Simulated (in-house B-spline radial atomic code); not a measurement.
# Binding energies in Hf V (Hf4+)

NIST's tabulated ground configuration is [Xe] 4f14; each binding energy is the energy of the ion with one electron taken from that subshell, relaxed, less that of the parent. Level of theory: Dirac-Hartree-Fock, average of configuration, Fermi nucleus of rms radius 5.347 fm; calculated with a radial B-spline atomic code at the basis-set limit. Energies include first-order Breit, QED and recoil terms.

```tsv
subshell	X-ray name	binding energy (eV)	-ε (eV)	relaxation (eV)
1s	K	65391.3	65795.3	85.3
2s	L1	11329.4	11418.7	50.5
2p1/2	L2	10790	10882.9	54.9
2p3/2	L3	9611.6	9688.5	52.0
3s	M1	2656.5	2692.4	28.2
3p1/2	M2	2419.4	2455.8	29.2
3p3/2	M3	2163.5	2195.6	27.7
3d3/2	M4	1767.5	1800.5	30.3
3d5/2	M5	1712.8	1744.3	29.7
4s	N1	593.1	605.7	10.8
4p1/2	N2	495.5	507.6	10.6
4p3/2	N3	437.2	447.5	9.5
4d3/2	N4	276.6	285.9	9.0
4d5/2	N5	266	274.7	8.6
5s	O1	119.2	120.7	1.2
5p1/2	O2	88.1	89.32	1.05
5p3/2	O3	79.83	80.74	0.83
4f5/2	N6	66.46	73.20	6.86
4f7/2	N7	64.81	71.26	6.64
```

Relaxation = -ε minus the binding energy without Breit, QED and recoil terms.

Emission lines follow as differences of binding energies, with λ = 12398.42 eV·Å / E:

| line | holes | energy (eV) | wavelength (Å) |
| --- | --- | --- | --- |
| K-L3 | 1s → 2p3/2 | 55779.7 | 0.22227 |
| K-L2 | 1s → 2p1/2 | 54601.3 | 0.22707 |
| K-M3 | 1s → 3p3/2 | 63227.8 | 0.19609 |
| L3-M5 | 2p3/2 → 3d5/2 | 7898.8 | 1.5697 |
| L2-M4 | 2p1/2 → 3d3/2 | 9022.5 | 1.3742 |
| L1-M3 | 2s → 3p3/2 | 9165.9 | 1.3527 |
| L3-M1 | 2p3/2 → 3s | 6955.1 | 1.7826 |
| L2-N4 | 2p1/2 → 4d3/2 | 10513.4 | 1.1793 |
| M5-N7 | 3d5/2 → 4f7/2 | 1648.0 | 7.5234 |
| M4-N6 | 3d3/2 → 4f5/2 | 1701.0 | 7.2887 |

What screening constant σ does Moseley's law, E = (3/4)·13.6057 eV·(Z - σ)², need for K-L3?

σ = -1.93.

Moseley's non-relativistic formula needs a falling, then negative, screening constant for heavy elements, because relativity binds the 1s electron more strongly than the formula allows.

What does it cost to remove two 4s electrons?

1217.9 eV, which is 31.67 eV more than the two single binding energies together.

What does it cost to remove both a 4d5/2 and a 4f7/2 electron?

355.99 eV, which is 25.2 eV more than the two single binding energies together.

What does it cost to remove both a 4p1/2 and a 4d3/2 electron?

797.22 eV, which is 25.04 eV more than the two single binding energies together.

Cost: 33 timed runs behind this took 0.87 to 1.4 s of wall time each (median 1 s), on one thread (processor not recorded).
